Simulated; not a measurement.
Geometry optimisation, RKS PBE-D4/def2-SVP.

Input file:

```yaml
crystal:
  periodic: [false, false, false]
  atoms:
    - { symbol: F, position_ang: [-1.3543, -1.4886, 1.3609] }
    - { symbol: Si, position_ang: [-0.929, -0.4038, 0.1122] }
    - { symbol: Al, position_ang: [0.463, 1.2665, 0.9796] }
    - { symbol: Cl, position_ang: [-2.5402, 0.5121, -0.7365] }
    - { symbol: As, position_ang: [0.2105, -1.6087, -1.5352] }
    - { symbol: H, position_ang: [0.0859, 2.8198, 0.8762] }
    - { symbol: H, position_ang: [1.8969, 0.8525, 1.6967] }
    - { symbol: H, position_ang: [1.07898, -2.38179, -0.44786] }
    - { symbol: H, position_ang: [-0.92438, -2.73395, -1.49452] }
basis:
  gaussian: { orbitals: def2-SVP }
hamiltonian:
  xc: pbe
  dispersion: d4
relax:
  f_tol: 0.015
  max_steps: 40
```

Launched with:

```bash
$ dft run input.yaml --threads 2 --pin off --max-ram 3072MiB --backend cpu --events-out ev --progress --plain --runs-dir out
```

Where does it end, and by what steps?

It did not converge within its limit. The force dipped under the threshold on the way, but the program's further checks kept it going. After 39 steps the energy has fallen by 0.446 eV; H7 moved furthest, 1.81 Å. Joined: Al3–Cl4 (3.54 → 2.45 Å).

| step | energy less start (eV) | largest force component (eV/Å) | accepted |
| --- | --- | --- | --- |
| 0 | 0.0000 | 1.773 | yes |
| 2 | -0.2404 | 0.981 | yes |
| 4 | -0.2866 | 0.116 | yes |
| 6 | -0.2884 | 0.017 | yes |
| 8 | -0.2893 | 0.018 | yes |
| 10 | -0.2896 | 0.023 | yes |
| 12 | -0.2900 | 0.012 | yes |
| 14 | -0.2908 | 0.049 | yes |
| 16 | -0.2918 | 0.074 | yes |
| 18 | -0.2939 | 0.061 | yes |
| 20 | -0.2962 | 0.046 | yes |
| 22 | -0.2991 | 0.161 | yes |
| 24 | -0.3039 | 0.083 | yes |
| 26 | -0.3066 | 0.257 | yes |
| 28 | -0.3132 | 0.031 | yes |
| 30 | -0.3161 | 0.133 | yes |
| 32 | -0.3235 | 0.120 | yes |
| 34 | -0.3306 | 0.226 | yes |
| 36 | -0.3706 | 0.352 | yes |
| 38 | -0.4369 | 0.465 | yes |
| 39 | -0.4459 | 0.347 | yes |

```xyz
9
Properties=species:S:1:pos:R:3
F -1.852 -1.325 1.034
Si -0.483 -0.682 0.354
Al 0.339 1.531 0.938
Cl -1.324 1.127 -0.819
As 0.230 -2.114 -1.432
H -0.368 2.246 2.173
H 1.738 1.936 0.262
H 0.824 -3.021 -0.327
H -1.115 -2.865 -1.372
```

Time of the run: 2.1 min on 2 threads of Intel(R) Xeon(R) Platinum 8259CL CPU @ 2.50GHz (Skylake/Cascade Lake), with other jobs on the host, peak memory 0.21 GiB.
